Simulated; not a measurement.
Geometry (Å), basis def2-QZVPPD:
```xyz
2

Mg     0.00000     0.00000    -0.75644
O      0.00000     0.00000     1.13466
```

Output of a run of the program:

```
Functional definition: HF
integrals: 0.37 GiB planned
813 factors; integrals over basis functions are off by at most 1.4e-3 eV
mean field: 0.32 GiB planned
mean field evaluation 1: about -7466.9047 eV, gradient 1.8e1 eV
mean field evaluation 2: about -7466.9064 eV, gradient 1.8e1 eV
mean field evaluation 4: about -7468.6183 eV, gradient 2.8e0 eV
mean field evaluation 8: about -7469.0352 eV, gradient 2.8e-1 eV
mean field evaluation 16: about -7469.0838 eV, gradient 8.7e-1 eV
mean field evaluation 32: about -7469.5099 eV, gradient 7.8e-5 eV
mean field evaluation 64: about -7469.0422 eV, gradient 8.1e-6 eV
mean field evaluation 96: about -7469.4485 eV, gradient 1.4e-4 eV
mean field evaluation 128: about -7469.4719 eV, gradient 3.3e-1 eV
mean field evaluation 160: about -7465.7095 eV, gradient 3.6e0 eV
mean field evaluation 192: about -7466.8013 eV, gradient 3.7e0 eV
mean field evaluation 224: about -7469.5099 eV, gradient 1.7e-6 eV
mean field evaluation 256: about -7468.1809 eV, gradient 2.3e0 eV
mean field evaluation 288: about -7468.2318 eV, gradient 3.2e-2 eV
mean field evaluation 320: about -7468.2673 eV, gradient 2.0e0 eV
mean field evaluation 352: about -7467.8608 eV, gradient 9.8e-2 eV
mean field evaluation 384: about -7467.9110 eV, gradient 2.5e-2 eV
mean field evaluation 416: about -7467.5212 eV, gradient 3.3e0 eV
mean field evaluation 448: about -7467.2350 eV, gradient 1.0e-1 eV
mean field evaluation 480: about -7466.7925 eV, gradient 3.5e0 eV
mean field evaluation 512: about -7464.8471 eV, gradient 3.1e1 eV
mean field evaluation 544: about -7460.9065 eV, gradient 2.4e1 eV
mean field evaluation 576: about -7467.2350 eV, gradient 1.6e-3 eV
mean field evaluation 608: about -7461.5433 eV, gradient 2.5e1 eV
mean field evaluation 640: about -7469.4485 eV, gradient 2.5e-2 eV
mean field evaluation 672: about -7467.3091 eV, gradient 6.6e-1 eV
mean field evaluation 704: about -7466.6738 eV, gradient 1.8e-3 eV
mean field evaluation 736: about -7467.0650 eV, gradient 1.2e-3 eV
mean field evaluation 768: about -7466.2805 eV, gradient 4.3e0 eV
mean field evaluation 800: about -7466.4824 eV, gradient 6.5e-2 eV
mean field evaluation 832: about -7466.4887 eV, gradient 1.2e-1 eV
mean field evaluation 864: about -7464.8248 eV, gradient 5.0e0 eV
mean field evaluation 896: about -7464.1550 eV, gradient 1.1e1 eV
mean field evaluation 928: about -7467.3155 eV, gradient 3.3e-2 eV
mean field evaluation 960: about -7466.6738 eV, gradient 2.4e-2 eV
mean field evaluation 992: about -7466.4866 eV, gradient 1.2e-1 eV
mean field evaluation 1024: about -7466.4895 eV, gradient 1.9e-1 eV
mean field evaluation 1056: about -7468.2319 eV, gradient 9.6e-4 eV
mean field -7469.50987082 eV, -274.4994247371 hartree, gradient 1.7e-6 eV, S^2 1.128702; 27 other end points of the search recorded, 0 dependent functions left out
determinant -7469.50987082 eV, -274.4994247371 hartree, with singles and doubles -7476.80927591 eV, -274.7676729262 hartree
determinant -7469.04222313 eV, -274.4822390015 hartree, with singles and doubles -7476.80960313 eV, -274.7676849515 hartree
determinant -7468.95268325 eV, -274.4789484714 hartree, with singles and doubles -7476.46764391 eV, -274.7551181817 hartree
determinant -7468.23193043 eV, -274.4524612938 hartree, with singles and doubles -7476.33813286 eV, -274.7503587386 hartree
determinant -7468.09056686 eV, -274.4472662787 hartree, with singles and doubles -7476.88232124 eV, -274.7703572927 hartree
determinant -7467.91114791 eV, -274.4406727537 hartree, with singles and doubles -7475.08652625 eV, -274.7043630439 hartree
determinant -7467.86267863 eV, -274.4388915407 hartree, with singles and doubles -7474.96815927 eV, -274.7000131379 hartree
determinant -7467.83216761 eV, -274.4377702812 hartree, with singles and doubles -7474.94895822 eV, -274.6993075123 hartree
determinant -7467.31556404 eV, -274.4187854503 hartree, with singles and doubles -7474.67602938 eV, -274.6892775625 hartree
determinant -7467.25895908 eV, -274.4167052564 hartree, with singles and doubles -7474.12085481 eV, -274.6688752730 hartree
determinant -7467.23500111 eV, -274.4158248171 hartree, with singles and doubles -7474.10250900 eV, -274.6682010771 hartree
determinant -7467.06496767 eV, -274.4095762036 hartree, with singles and doubles -7474.25727424 eV, -274.6738885947 hartree
determinant -7466.67381856 eV, -274.3952017388 hartree, with singles and doubles -7473.78960118 eV, -274.6567019267 hartree
determinant -7469.50987082 eV, -274.4994247371 hartree, with singles and doubles -7476.72805861 eV, -274.7646882456 hartree
determinant -7469.04222313 eV, -274.4822390015 hartree, with singles and doubles -7476.91864999 eV, -274.7716923497 hartree
determinant -7468.95268325 eV, -274.4789484714 hartree, with singles and doubles -7476.71640882 eV, -274.7642601237 hartree
determinant -7468.23193043 eV, -274.4524612938 hartree, with singles and doubles -7476.78952512 eV, -274.7669470981 hartree
determinant -7468.09056686 eV, -274.4472662787 hartree, with singles and doubles -7476.80572879 eV, -274.7675425720 hartree
mean field evaluation 1088: about -7468.0906 eV, gradient 5.0e-5 eV
6 core orbitals not correlated
reference -7468.09056686 eV, -274.4472662786 hartree; 5, 4 occupied and 118, 119 virtual orbitals, 813 factors
second order -9.25084910 eV of doubles, -0.00000000 eV of singles
coupled cluster: 0.87 GiB planned
cycle   1  -8.71518669 eV  change   -2.5e-5 eV  update   1.2e-4
cycle   2  -8.71510135 eV  change    8.5e-5 eV  update   9.3e-5
cycle   3  -8.71512334 eV  change   -2.2e-5 eV  update   2.9e-5
cycle   4  -8.71512637 eV  change   -3.0e-6 eV  update   1.4e-5
cycle   5  -8.71513329 eV  change   -6.9e-6 eV  update   8.6e-6
coupled cluster: 0.87 GiB planned
perturbative correction -0.66082830 eV, -0.0242849920 hartree
Total energy: -7477.46652845 eV, -274.7918265117 hartree
```

Question: Write an input that produces this run.

Answer: One answer among several that fit: 
Input:
```yaml
crystal:
  periodic: [false, false, false]
  atoms:
    - {symbol: Mg, position_ang: [-0.00000000, -0.00000000, -0.75643864]}
    - {symbol: O, position_ang: [0.00000000, 0.00000000, 1.13465797]}
basis:
  gaussian:
    orbitals: def2-QZVPPD.json
total_charge: -1
magnetization: {spin_polarized: true, initial_magnetization: 1}
correlation: {method: ccsd_t, electrons: outside_noble_gas}
```
A basis named .json is the Basis Set Exchange file of that set.
